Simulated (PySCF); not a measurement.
Spectra and structures to be paired. The calculation used TDDFT B3LYP/def2-SVPD, vertical, gas phase, core orbitals frozen in the response (PySCF 2.14.0, density-fitted response routines). Geometries: GFN2-xTB; one conformer of each isolated species. Triplets are in the Tamm–Dancoff approximation.

A. `CS(=O)(=O)/C=C\O[SiH3]`
B. `C#CC(=O)C[SiH2]O`
C. `CCC[SiH2]C(Cl)Cl`

Lowest singlet levels (six at most, fewer where fewer were computed) with oscillator strengths:

1. 202 nm (f 0.012); 184 nm (f 0.003); 180 nm (f 0.026); 173 nm (f 0.015); 172 nm (f 0.013); 172 nm (f 0.000); T1 5.60 eV
2. 214 nm (f 0.006); 204 nm (f 0.069); 195 nm (f 0.053); 191 nm (f 0.004); 190 nm (f 0.052); 181 nm (f 0.100); T1 4.22 eV
3. 316 nm (f 0.004); 259 nm (f 0.007); 234 nm (f 0.002); 219 nm (f 0.166); 205 nm (f 0.060); 179 nm (f 0.003); T1 3.43 eV

Question: Match each spectrum to its molecule.

Answer: 1 = C, 2 = A, 3 = B.
- A: S1 at 5.80 eV, HOMO-1→LUMO (81%), HOMO→LUMO (15%); Löwdin shares by element: HOMO carbon 48% or more, oxygen 32% or more (atoms not listed hold the other 20%); LUMO carbon 59% or more, oxygen 11% or more, sulfur 8% (atoms not listed hold the other 22%); HOMO -7.86 and LUMO -1.26 eV.
- B: S1 at 3.92 eV, HOMO→LUMO (96%); Löwdin shares by element: HOMO oxygen 60% or more, carbon 28% or more; LUMO carbon 59% or more, oxygen 24% or more (atoms not listed hold the other 17%); HOMO -7.89 and LUMO -2.41 eV.
- C: S1 at 6.13 eV, HOMO→LUMO (96%); Löwdin shares by element: HOMO chlorine 56%, carbon 21% or more, silicon 11%; LUMO chlorine 52%, carbon 19% or more, silicon 11% (atoms not listed hold the other 18%); HOMO -7.82 and LUMO -0.58 eV; point group Cs, 1 of its 6 listed states under f = 0.0005.

Timing: 3 timed runs behind this (TDDFT B3LYP/def2-SVPD; inputs of 13 to 17 atoms) needed 53 s to 1.8 min of wall time each, on one thread of Arm Neoverse N1. The hosts were shared, so the times are rough.
